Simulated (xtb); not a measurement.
C₃H₉NSi, SMILES C/N=C/[SiH2]C. All values are semi-empirical tight-binding results from xtb (GFN2-xTB unless named), good for trends rather than for accurate numbers. Geometry optimised at GFN2-xTB. The structure was generated by enumeration; whether it is a known compound was not checked. One conformer was computed; it need not be the lowest.

Optimised geometry:

Bonded distances (Å): C1–N2 1.428, C1–H6 1.091, C1–H7 1.091, C1–H8 1.100, N2–C3 1.257, C3–Si4 1.891, C3–H9 1.105, Si4–C5 1.891, Si4–H10 1.471, Si4–H11 1.471, C5–H12 1.086, C5–H13 1.086, C5–H14 1.086. Bond angles (°): N2–C1–H6 108.2, N2–C1–H7 108.2, N2–C1–H8 113.6, H6–C1–H7 107.6, H6–C1–H8 109.5, H7–C1–H8 109.6, C1–N2–C3 121.0, N2–C3–Si4 120.6, N2–C3–H9 120.7, Si4–C3–H9 118.7, C3–Si4–C5 109.8, C3–Si4–H10 107.7, C3–Si4–H11 107.6, C5–Si4–H10 111.6, C5–Si4–H11 111.5, H10–Si4–H11 108.4, Si4–C5–H12 111.0, Si4–C5–H13 111.4, Si4–C5–H14 111.0, H12–C5–H13 108.0, H12–C5–H14 107.4, H13–C5–H14 108.0.

Problem. Estimate the properties. (An estimate is asked for; the answer gives what the named calculation found.)

Solution. 
```yaml
point_group_as_xtb_finds_it: Cs
orbital_gap: 3.12 eV
dipole_moment: 0.62 D
zero_point_energy: 68.5 kcal/mol
G − E(el) at 298.15 K (modified RRHO): 48.2 kcal/mol
static polarisability (D4 model): 74.1 bohr³
solvation energy, GFN2-xTB/ALPB(water): -1.4 kcal/mol
solvation energy, GFN2-xTB/ALPB(chcl3): -5.1 kcal/mol
```

Problem. Give the atomic charges and the Wiberg bond orders between heavy atoms. (Estimate from the structure and the level; the computed values follow.)

Solution. charges (e) C1 -0.02, N2 -0.22, C3 -0.03, Si4 0.45, C5 -0.20, H6 0.05, H7 0.05, H8 0.01, H9 -0.02, H10 -0.09, H11 -0.09, H12 0.04, H13 0.02, H14 0.04. Bond orders C1–N2 1.04, N2–C3 1.95, C3–Si4 0.86, Si4–C5 0.93.
